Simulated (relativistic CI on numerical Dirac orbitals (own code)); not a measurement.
**Mg3+ to Ra3+: a trend down a group**

Calculated at this level of theory: Dirac-Coulomb-Breit CI, separate exchange-only KLI orbitals for each configuration, QED by a radiative potential, unscaled Slater integrals (own radial code, finite nucleus).

Each species is treated in one configuration, given outside its closed core. Radial values are for the open shell of highest l, unscaled and averaged over j; ζ includes the Breit term. Labels give the leading LS character, summed over repeated terms.

```tsv
Ion	Configuration	Its lowest level	LS weight (%)	⟨r⟩ (bohr)	⟨r²⟩ (bohr²)	Next level	E (cm⁻¹)	g_J	g√(J(J+1))
Mg3+	2p⁵	²P°3/2	100	0.639	0.5117	²P°1/2	2204.5	1.334	2.58
Ca3+	3p⁵	²P°3/2	100	1.211	1.708	²P°1/2	3156.6	1.334	2.58
Sr3+	4p⁵	²P°3/2	100	1.501	2.569	²P°1/2	9803.5	1.334	2.58
Ba3+	5p⁵	²P°3/2	100	1.847	3.835	²P°1/2	17898	1.334	2.58
Ra3+	6p⁵	²P°3/2	100	2.002	4.494	²P°1/2	50399	1.334	2.58
```

With one configuration, terms of near-neutral atoms and ions can be 10 to 25 % off, and close levels can change places.

Cost: 5 timed runs behind this took 0.06 to 0.16 s of wall time each (median 0.08 s), on one thread (processor not recorded).
